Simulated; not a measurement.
Problem. Sg10+, 96 electrons, occupied as [Rn] 5f10 (the NIST ground configuration). All-electron calculation, Dirac Kohn-Sham, exchange-only PBE, spin-unpolarised, spherical densities, finite nucleus; open shells fill j = l - 1/2 first; Fermi nuclear charge, rms radius 5.97 fm (estimated from 0.836 A^(1/3) + 0.57 fm). Program: a radial shooting solver on a logarithmic mesh with Libxc functionals. Some entries of the table are withheld. Estimate them.

| orbital | occ. | eigenvalue (Ry) | <1/r> (bohr^-1) | <r^2> (bohr^2) |
|---|---|---|---|---|
| 1s1/2 | 2 | -12148.42 | (1) | 0.0001705 |
| 2s1/2 | 2 | -2413.973 | 42.71 | 0.002446 |
| 2p1/2 | 2 | -2345.539 | 42.99 | 0.001613 |
| 2p3/2 | 4 | -1759.731 | 26.91 | 0.002764 |
| 3s1/2 | 2 | -645.4321 | 15.19 | 0.01601 |
| 3p1/2 | 2 | -612.6943 | 15.16 | 0.01410 |
| 3p3/2 | 4 | -472.8556 | 10.88 | 0.02008 |
| 3d3/2 | 4 | -421.5396 | 10.79 | 0.01479 |
| 3d5/2 | 6 | -396.0481 | 10.07 | 0.01633 |
| 4s1/2 | 2 | -187.0833 | 6.498 | 0.07234 |
| 4p1/2 | 2 | -171.4241 | (2) | 0.07068 |
| 4p3/2 | 4 | -132.4536 | (3) | 0.09537 |
| 4d3/2 | 4 | -107.9363 | 4.777 | 0.09153 |
| 4d5/2 | 6 | -101.2911 | 4.524 | 0.09878 |
| 4f5/2 | 6 | -69.03209 | 4.301 | 0.08656 |
| 4f7/2 | 8 | -67.12297 | 4.207 | 0.08980 |
| 5s1/2 | 2 | -54.67546 | 2.990 | 0.2854 |
| 5p1/2 | 2 | -47.90951 | 2.884 | 0.2992 |
| 5p3/2 | 4 | -37.15562 | 2.324 | 0.4000 |
| 5d3/2 | 4 | -27.21699 | 2.122 | 0.4601 |
| 5d5/2 | 6 | -25.61939 | 2.022 | 0.4965 |
| 6s1/2 | 2 | -17.71253 | 1.358 | 1.159 |
| 6p1/2 | 2 | -15.29293 | (4) | (5) |
| 5f5/2 | 6 | -14.05838 | 1.654 | 0.7082 |
| 5f7/2 | 4 | -13.73858 | 1.618 | 0.7357 |
| 6p3/2 | 4 | -12.83675 | (6) | (7) |
| 6d3/2 | 0 | -9.66314 | 0.8914 | (8) |
| 6d5/2 | 0 | -9.35499 | 0.8587 | (9) |
| 7s1/2 | 0 | -8.35474 | 0.6937 | 4.100 |

Solution. 
(1) 1s1/2 <1/r> (bohr^-1): 162.6
(2) 4p1/2 <1/r> (bohr^-1): 6.406
(3) 4p3/2 <1/r> (bohr^-1): 4.945
(4) 6p1/2 <1/r> (bohr^-1): 1.265
(5) 6p1/2 <r^2> (bohr^2): 1.311
(6) 6p3/2 <1/r> (bohr^-1): 1.050
(7) 6p3/2 <r^2> (bohr^2): 1.747
(8) 6d3/2 <r^2> (bohr^2): 2.359
(9) 6d5/2 <r^2> (bohr^2): 2.517

The calculation behind this took 0.28 s of wall time on one thread (processor not recorded).
